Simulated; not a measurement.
Consider the redistribution: `CC(C)(C)[NH][Sn]([CH3])([CH3])[Cl]` + `[F][In]([F])[Cl]` → `[CH3][Sn]([CH3])([Cl])[Cl]` + `CC(C)(C)[NH][In]([F])[F]`.

Gas-phase electronic energies from the program, PBE0-D4/def2-TZVP geometries. CCSD(T)/CBS is the MP2 limit (def2-TZVPP, def2-QZVPP) plus CCSD(T) − MP2 in def2-TZVPP, frozen cores. DFT in def2-TZVPP. Elements past krypton have def2 core potentials. For In, Sn outer-core shells are correlated without core-valence functions, which leaves a few kJ/mol of doubt a bond. One conformer a species, not always the lowest.

```
   level  ΔE (eV)
 PBE0-D4    -0.10
BHLYP-D4    -0.08
     PBE    -0.21
   BHLYP    -0.14
```

What does CCSD(T)/CBS give? (Best estimate.)

The program gave: -0.11 eV. The listed levels differ from it by 0.01, 0.03, -0.10, -0.03 eV.

Largest T1 diagnostic among the species: 0.016.

From PBE to PBE0 (25 % exact exchange), in def2-TZVPP and without D4, ΔE moves by +0.05 eV. The D4 term adds +0.08 eV with B3LYP and +0.06 eV with PBE0; it sums over pairs of atoms, weighted by their polarisabilities, and B3LYP, whose exchange is more repulsive, gets the larger term. Leaving LDA and LC-ωPBE aside and taking each functional with its dispersion term where it has one, the values, not all of them listed here, spread over 0.08 eV, from B2PLYP to ωB97M-V.

B3LYP here is the variant with VWN-RPA as its local correlation; programs differ in this.

CCSD(T)/CBS has its own doubt, a few kJ/mol and more with outer-core shells, so smaller differences from it don't rank the levels.

Wall-clock times of runs on species here (4 to 25 atoms): PBE0-D4/def2-TZVPP single point (4 runs), 1.9 to 6.5 s each on 2 to 6 threads, plus one NVIDIA H100 GPU for 3 of the runs; PBE0-D4/def2-TZVP vibrational analysis (2 runs), 45 s to 2.1 min each on 2 threads, plus one NVIDIA H100 GPU for one of the runs. The processor was AMD EPYC 7R13 (where recorded). Some hosts and some GPUs were shared with other jobs. The program was a development build.
